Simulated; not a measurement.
Species: the nobelium ion No30+. Configuration: [Xe] 4f14 5d4 (the NIST ground configuration).

Method: Dirac Kohn-Sham, BLYP, spin-unpolarised, spherical densities, finite nucleus; open shells fill j = l - 1/2 first; Fermi nuclear charge, rms radius 5.9 fm (estimated from 0.836 A^(1/3) + 0.57 fm); computed with a radial shooting solver on a logarithmic mesh with Libxc functionals.

Energy parts (hartree):
| part | energy |
|---|---|
| total | -36384.7598 |
| kinetic | 47639.9495 |
| electron-nucleus | -94415.6423 |
| Hartree | 10939.4031 |
| exchange-correlation | -548.4701 |

Orbitals (lengths in bohr, moments of r in powers of bohr; <r^-3> diverges for s and p1/2):
| orbital | occ. | eigenvalue (hartree) | <r^-3> | <r> | <r^2> | <1/r> | small-component weight |
|---|---|---|---|---|---|---|---|
| 1s1/2 | 2 | -5525.508 | - | 0.01162 | 0.0001930 | 149.4 | 1.63e-01 |
| 2s1/2 | 2 | -1100.894 | - | 0.04784 | 0.002789 | 38.80 | 3.92e-02 |
| 2p1/2 | 2 | -1068.380 | - | 0.03804 | 0.001866 | 38.92 | 3.96e-02 |
| 2p3/2 | 4 | -829.9652 | 51780 | 0.04973 | 0.003019 | 25.72 | 3.18e-02 |
| 3s1/2 | 2 | -310.1542 | - | 0.1252 | 0.01813 | 13.92 | 1.37e-02 |
| 3p1/2 | 2 | -294.8640 | - | 0.1168 | 0.01606 | 13.86 | 1.37e-02 |
| 3p3/2 | 4 | -238.3603 | 13480 | 0.1376 | 0.02204 | 10.35 | 1.14e-02 |
| 3d3/2 | 4 | -214.3659 | 2425 | 0.1179 | 0.01631 | 10.26 | 1.13e-02 |
| 3d5/2 | 6 | -203.6753 | 1744 | 0.1238 | 0.01786 | 9.633 | 1.08e-02 |
| 4s1/2 | 2 | -105.9077 | - | 0.2687 | 0.08171 | 6.001 | 5.22e-03 |
| 4p1/2 | 2 | -98.70958 | - | 0.2651 | 0.08017 | 5.903 | 5.13e-03 |
| 4p3/2 | 4 | -83.02766 | 3825 | 0.3036 | 0.1047 | 4.703 | 4.26e-03 |
| 4d3/2 | 4 | -71.69873 | 663.6 | 0.2960 | 0.1008 | 4.539 | 4.04e-03 |
| 4d5/2 | 6 | -68.92290 | 463.0 | 0.3067 | 0.1080 | 4.320 | 3.85e-03 |
| 4f5/2 | 6 | -54.06136 | 122.7 | 0.2865 | 0.09482 | 4.101 | 3.52e-03 |
| 4f7/2 | 8 | -53.26715 | 113.2 | 0.2915 | 0.09798 | 4.019 | 3.44e-03 |
| 5s1/2 | 2 | -46.47157 | - | 0.5226 | 0.3047 | 2.872 | 2.03e-03 |
| 5p1/2 | 2 | -43.32161 | - | 0.5315 | 0.3163 | 2.784 | 1.95e-03 |
| 5p3/2 | 4 | -38.52302 | 1206 | 0.5930 | 0.3930 | 2.356 | 1.68e-03 |
| 5d3/2 | 4 | -33.68823 | 199.4 | 0.6153 | 0.4260 | 2.214 | 1.53e-03 |
| 5d5/2 | 0 | -32.85894 | 140.2 | 0.6315 | 0.4484 | 2.138 | 1.47e-03 |

The highest occupied level is 5d3/2 at -916.70 eV. For comparison, the ionisation energy in NIST's Atomic Spectra Database is 934 eV (theoretical). In exact Kohn-Sham theory the highest level is minus the ionisation energy, but local and semilocal functionals leave it too shallow, through self-interaction and a potential that decays too fast; potentials with the right tail come closer. The electron density at the nucleus is 1.45e+07 e/bohr^3.

Beside tabulated values, note that spin-unpolarised runs miss the spin-polarisation part of the exchange energy of open shells.

Time and hardware: the run behind this took 0.15 s on one thread (processor not recorded).
